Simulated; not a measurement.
The numbers below are computed, except where a source is named.
Species: Cm IV. Configuration: [Hg] 5f(5/2: 6, 7/2: 2) 6p(1/2: 2, 3/2: 3) (not the ground configuration). Code: a radial shooting solver on a logarithmic mesh with Libxc functionals. Model: Dirac Kohn-Sham, PBE, spin-unpolarised, spherical densities, finite nucleus; Fermi nuclear charge, rms radius 5.8153 fm.

Normalised radial functions P(r) = r R(r) (large component), r in bohr:

r	5d3/2	6p1/2	5f5/2
0.001689	0.0003	0.0223	0.0000
0.002623	0.0008	0.0339	0.0000
0.004072	0.0021	0.0523	0.0000
0.006323	0.0058	0.0807	0.0000
0.009897	0.0166	0.1216	0.0002
0.01537	0.0451	0.1663	0.0009
0.02386	0.1145	0.1840	0.0038
0.03705	0.2557	0.1118	0.0156
0.05753	0.4520	-0.0880	0.0557
0.08932	0.5063	-0.2544	0.1634
0.1387	0.0662	-0.0401	0.3575
0.2171	-0.6624	0.3485	0.4943
0.3371	-0.4063	-0.0140	0.2317
0.5233	0.8803	-0.5218	-0.4523
0.8126	1.2595	0.2017	-0.9452
1.262	0.5441	0.9598	-0.8361
1.959	0.0825	0.6504	-0.4501
3.042	0.0033	0.1517	-0.1466
4.761	0.0000	0.0089	-0.0214

5d3/2: eigenvalue -147.85 eV, 2 radial nodes at r = 0.144, 0.392 bohr, <r> = 0.792 bohr, 90 % of the charge inside 1.15 bohr. 6p1/2: eigenvalue -57.606 eV, 4 radial nodes at r = 0.0486, 0.144, 0.334, 0.749 bohr, <r> = 1.50 bohr, 90 % of the charge inside 2.16 bohr. 5f5/2: eigenvalue -29.232 eV, 1 radial node at r = 0.398 bohr, <r> = 1.22 bohr, 90 % of the charge inside 1.95 bohr.

Run time: the calculation behind this took 0.19 s (wall time) on one thread (processor not recorded).
